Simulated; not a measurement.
`FC(F)(F)[SiH3]` + H₂O → `OC(F)(F)F` + SiH₄  (formal hydrolysis of a C–Si bond)

Gas-phase electronic energies from the program, PBE0-D4/def2-TZVP geometries. CCSD(T)/CBS is the MP2 limit (def2-TZVPP, def2-QZVPP) plus CCSD(T) − MP2 in def2-TZVPP, frozen cores. This one scheme is used for every species. DFT in def2-TZVPP. B3LYP here is the variant with VWN-RPA as its local correlation; programs differ in this. HSE06 is defined as in plane-wave codes. One conformer a species, not always the lowest.

```
        level  ΔE (kJ/mol)  difference from CCSD(T)/CBS
  LDA (SPW92)        -21.8                        -17.5
    revPBE-D4         -4.8                         -0.5
      BLYP-D4          0.0                          4.3
       B97M-V        -25.8                        -21.5
      PBE0-D4        -15.9                        -11.6
     B3LYP-D4         -8.5                         -4.2
     HSE06-D4        -15.9                        -11.6
     BHLYP-D4        -18.7                        -14.4
 CAM-B3LYP-D4        -15.3                        -11.0
     PBE-QIDH        -20.9                        -16.6
         PBE0        -17.9                        -13.6
        B3LYP        -12.2                         -7.9
      r2SCANh        -19.9                        -15.6
        BHLYP        -22.5                        -18.2
 HF/CBS(def2)        -36.3                        -32.0
MP2/CBS(def2)         -0.6                          3.7
  CCSD(T)/CBS         -4.3                            0
```

Largest T1 diagnostic among the species: 0.013.

The D4 term adds +3.7 kJ/mol with B3LYP and +2.1 kJ/mol with PBE0; it sums over pairs of atoms, weighted by their polarisabilities, and B3LYP, whose exchange is more repulsive, gets the larger term. In def2-TZVPP, CCSD(T) changes the Hartree–Fock value by +22.0 kJ/mol (the triples alone add +2.1 kJ/mol) and MP2 changes it by +25.7 kJ/mol.

CCSD(T)/CBS has its own doubt, a few kJ/mol and more with outer-core shells, so smaller differences from it don't rank the levels.

Wall times of runs on species here (3 to 8 atoms): BLYP-D4/def2-TZVPP single point (4 runs), 0.2 s to 2.4 min each; PBE0-D4/def2-TZVPP single point (4 runs), 0.2 to 1.7 s each; revPBE-D4/def2-TZVPP single point (4 runs), 0.2 to 1.3 s each; B97M-V/def2-TZVPP single point (4 runs), 0.55 to 4.9 s each; MP2/def2-QZVPP single point (2 runs), 10 to 11 s each; PBE0-D4/def2-TZVP vibrational analysis (4 runs), 0.8 to 60 s each. They ran on 2 to 4 threads of Arm Neoverse V2 (where recorded). Some hosts were shared, so the times are rough. The program was a development build.
